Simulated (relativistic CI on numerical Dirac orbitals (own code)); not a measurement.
Computed by Dirac-Coulomb-Breit CI, separate exchange-only KLI orbitals for each configuration, model QED, unscaled Slater integrals (own radial code, finite nucleus).

Configuration list (outside the closed core [Ne]): 3s²3p⁶3d⁷, 3s²3p⁵3d⁸, 3s²3p⁴3d⁹, 3s3p⁶3d⁸, 3p⁶3d⁹, 3s3p⁵3d⁹, 3s²3p⁶3d⁶4s, 3s²3p⁶3d⁶4p, 3s²3p⁴3d⁸4s, 3s²3p⁶3d⁶4d, 3s²3p⁵3d⁷4s, 3s²3p⁶3d⁶4f, 3s²3p⁴3d⁸4p, 3s²3p⁴3d⁸4d, 3s²3p⁵3d⁷4p, 3s²3p⁶3d⁵4s², 3s3p⁵3d⁸4s, 3s²3p⁵3d⁷4d, 3s²3p⁶3d⁵4s4p, 3s3p⁵3d⁸4p, 3s²3p⁵3d⁷4f, 3s3p⁶3d⁷4s, 3s²3p⁶3d⁶5s, 3s²3p⁶3d⁵4s4d, 3s3p⁵3d⁸4d, 3s²3p⁵3d⁶4s², 3s²3p⁶3d⁶5p, 3p⁶3d⁸4s, 3s²3p⁶3d⁶5d, 3s3p⁶3d⁷4p, 3s²3p⁶3d⁶5f, 3p⁶3d⁸4p, 3s3p⁶3d⁶4s², 3s²3p⁵3d⁷5s. Levels of other configurations are missing.

At this charge energies of transitions that change n are usually good to better than 1 %, and those within a shell (Δn = 0) to a few per cent.

Outline of the computed level scheme of Es LXXV. Lowest level of each configuration: 3s²3p⁶3d⁷ ⁴F9/2 at 0.00 eV; 3s²3p⁵3d⁸ ⁴G°11/2 at 780.49 eV.

Some strong electric-dipole decays among the lowest 45 levels: 3s²3p⁵3d⁸ ²F°7/2 → 3s²3p⁶3d⁷ ⁴F9/2 (7.0e+12 s⁻¹); 3s²3p⁵3d⁸ ²G°7/2 → 3s²3p⁶3d⁷ ⁴F9/2 (5.6e+12 s⁻¹); 3s²3p⁵3d⁸ ⁴S°3/2 → 3s²3p⁶3d⁷ ⁴P5/2 (5.6e+12 s⁻¹); 3s²3p⁵3d⁸ ²G°9/2 → 3s²3p⁶3d⁷ ²H11/2 (5.5e+12 s⁻¹); 3s²3p⁵3d⁸ ²P°3/2 → 3s²3p⁶3d⁷ ²D5/2 (5.1e+12 s⁻¹); 3s²3p⁵3d⁸ ²P°1/2 → 3s²3p⁶3d⁷ ²P3/2 (4.4e+12 s⁻¹); 3s²3p⁵3d⁸ ²G°7/2 → 3s²3p⁶3d⁷ ²H9/2 (3.7e+12 s⁻¹); 3s²3p⁵3d⁸ ²D°5/2 → 3s²3p⁶3d⁷ ²D5/2 (3.5e+12 s⁻¹).

LS names give the leading component of a level, which can be under half, so a name can repeat, a term be missing and a line seem to break the LS rules.

Timing: the calculation behind this took 19 s of wall time on one thread (processor not recorded).
